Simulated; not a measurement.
The gradient vanishes at this geometry of hydrogen telluride.

```xyz
3

Te     0.0004     0.7731     0.0102
H     -1.1760    -0.3859    -0.0039
H      1.1756    -0.3871    -0.0062
```
Charge 0, spin multiplicity 1.

Question: A frequency calculation with CAM-B3LYP/def2-TZVP with def2 ECPs, unrestricted as run follows. What does it show?

Answer: Minimum. Vibrational wavenumbers (cm⁻¹): 908, 2185, 2190. No other multiplicity that converged ends lower. At this point <S²> = 0.00. Spin–orbit coupling is left out, which matters for heavy atoms.
